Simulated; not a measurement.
All-electron atom: Fm XXI in [Hg].

All-electron calculation, scalar-relativistic Kohn-Sham, SCAN, spin-polarised, spherical densities, finite nucleus; meta-GGA in the generalised Kohn-Sham scheme; Fermi nuclear charge, rms radius 5.89 fm (estimated from 0.836 A^(1/3) + 0.57 fm). Program: a radial shooting solver on a logarithmic mesh with Libxc functionals.

Energy parts (hartree):
total: -34569.9733
kinetic: 42273.7575
electron-nucleus: -87637.0037
Hartree: 11326.4470
exchange-correlation: -533.1740

Orbitals (lengths in bohr, moments of r in powers of bohr; <r^-3> diverges for s and p1/2; r(max) is where P^2 peaks):
| orbital | occ. | eigenvalue (hartree) | r(max) | <r^2> | <r^-3> | <1/r> |
|---|---|---|---|---|---|---|
| 1s | 2 | -5261.088 | 0.006917 | 0.0002050 | - | 143.7 |
| 2s | 2 | -1031.697 | 0.04222 | 0.003024 | - | 33.98 |
| 2p | 6 | -832.4262 | 0.03707 | 0.002844 | 68370 | 26.92 |
| 3s | 2 | -280.4475 | 0.1202 | 0.01940 | - | 12.41 |
| 3p | 6 | -225.9941 | 0.1251 | 0.02159 | 17170 | 10.46 |
| 3d | 10 | -184.5836 | 0.1030 | 0.01815 | 1749 | 9.590 |
| 4s | 2 | -87.23190 | 0.2666 | 0.08766 | - | 5.445 |
| 4p | 6 | -69.41100 | 0.2887 | 0.1046 | 4745 | 4.685 |
| 4d | 10 | -53.53339 | 0.2911 | 0.1129 | 449.8 | 4.227 |
| 4f | 14 | -37.58877 | 0.2488 | 0.1060 | 104.1 | 3.891 |
| 5s | 2 | -32.24220 | 0.5391 | 0.3469 | - | 2.557 |
| 5p | 6 | -26.32496 | 0.5995 | 0.4320 | 1308 | 2.214 |
| 5d | 10 | -20.53157 | 0.6555 | 0.5342 | 114.4 | 1.938 |
| 6s | 2 | -15.60816 | 1.018 | 1.155 | - | 1.353 |

The highest occupied level is 6s at -424.72 eV. The electron density at the nucleus is 1.368e+07 e/bohr^3 (large components only). Summed over all electrons, <r^2> = 14.73 bohr^2, which gives a Langevin (diamagnetic) susceptibility term of -11.7 x 10^-6 cm^3/mol. For comparison, the ionisation energy in NIST's Atomic Spectra Database is 430 eV (theoretical). In exact Kohn-Sham theory the highest level is minus the ionisation energy, but local and semilocal functionals leave it too shallow, through self-interaction and a potential that decays too fast; potentials with the right tail come closer.

Beside tabulated values, note that scalar-relativistic runs lack spin-orbit coupling.

The calculation behind this took 0.3 s of wall time on one thread (processor not recorded).
